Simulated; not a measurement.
Consider the ligand exchange at a Ge–C bond: `[OH][GeH2][C]1=CN1` + `C[SiH](O)O` → `C[SiH](O)[O][GeH2][OH]` + `C1=CN1`.

Program: an electronic-structure code. Geometries: PBE0-D4/def2-TZVP. ΔE: electronic, gas phase. CCSD(T)/CBS is the MP2 limit (def2-TZVPP, def2-QZVPP) plus CCSD(T) − MP2 in def2-TZVPP, frozen cores. Functionals use def2-TZVPP. For Ge outer-core shells are correlated without core-valence functions, which leaves a few kJ/mol of doubt a bond. Scalar relativity is left out up to krypton. One conformer a species, not always the lowest.

`[OH][GeH2][C]1=CN1`:

Cartesian coordinates in Å:
```
O 0.468 0.359 -2.267
Ge -0.625 0.770 -0.924
C 0.047 -0.012 0.685
C 0.376 -0.129 1.915
N 0.247 -1.435 1.265
H 0.371 -0.552 -2.553
H -0.591 2.295 -0.821
H -2.024 0.195 -1.201
H 0.546 0.251 2.907
H 1.185 -1.743 0.993
```

`C[SiH](O)O`:

Z-matrix (Å, degrees):
```
C
Si 1 1.852
H 1 1.093 2 111.0
H 1 1.093 2 110.6 3 119.4
H 1 1.092 2 110.8 3 -120.4
O 2 1.647 1 105.2 3 -58.4
O 2 1.646 1 112.8 3 64.2
H 2 1.484 1 113.0 3 -179.4
H 6 0.958 2 117.2 1 -175.7
H 7 0.958 2 117.6 1 -54.3
```

`C[SiH](O)[O][GeH2][OH]`:

```xyz
14

C     1.588   -0.068    1.272
Si    0.945    0.505   -0.364
O    -0.096    1.762   -0.046
O     0.142   -0.683   -1.147
Ge   -1.558   -1.152   -0.916
O    -2.117   -0.433    0.602
H     2.235   -0.940    1.149
H     2.160    0.720    1.767
H     0.756   -0.350    1.921
H     2.017    0.983   -1.276
H    -0.195    2.424   -0.731
H    -2.337   -0.606   -2.124
H    -1.634   -2.669   -0.737
H    -1.903    0.507    0.631
```

`C1=CN1`:

Cartesian coordinates in Å:
```
C 0.356 -0.198 0.625
C 0.397 0.386 -0.501
N -0.723 -0.602 -0.338
H 0.718 -0.499 1.591
H 0.820 0.990 -1.281
H -1.568 -0.077 -0.096
```

```
                 species  r2SCAN energy (Eh)
    `[OH][GeH2][C]1=CN1`         -2286.05299
            `C[SiH](O)O`          -481.74442
`C[SiH](O)[O][GeH2][OH]`         -2635.21702
                `C1=CN1`          -132.59698
```

Work out ΔE.

ΔE = (-2635.21702) + (-132.59698) − (-2286.05299) − (-481.74442) = -0.01659 Eh = -43.6 kJ/mol. CCSD(T)/CBS gives -44.2 kJ/mol.

Largest T1 diagnostic among the species: 0.012.

In def2-TZVPP, CCSD(T) changes the Hartree–Fock value by +5.7 kJ/mol (the triples alone add +0.5 kJ/mol) and MP2 changes it by +9.0 kJ/mol. From PBE to PBE0 (25 % exact exchange), in def2-TZVPP and without D4, ΔE moves by −3.4 kJ/mol. The D4 term adds −7.3 kJ/mol with B3LYP and −4.2 kJ/mol with PBE0; it sums over pairs of atoms, weighted by their polarisabilities, and B3LYP, whose exchange is more repulsive, gets the larger term.

B3LYP here is the variant with VWN-RPA as its local correlation; programs differ in this.

Wall-clock times of runs on species here (6 to 14 atoms): PBE0-D4/def2-TZVPP single point (4 runs), 0.85 to 3.1 s each on 2 to 4 threads, plus one NVIDIA H100 GPU for one of the runs; MP2/def2-QZVPP single point (4 runs), 4.4 to 28 s each on 2 to 4 threads, plus one NVIDIA H100 GPU for one of the runs; CCSD(T)/def2-TZVPP single point (4 runs), 6.5 s to 3.6 min each on 2 to 4 threads, plus one NVIDIA H100 GPU for one of the runs; PBE0-D4/def2-TZVP relaxation (4 runs), 6 to 62 s each on 2 to 4 threads, plus one NVIDIA H100 GPU for one of the runs; PBE0-D4/def2-TZVP vibrational analysis (2 runs), 23 s to 1.9 min each on 2 threads. They ran on various AMD EPYC and Arm Neoverse processors (where recorded). Some hosts and some GPUs were shared, so the times are rough. The program was a development build.
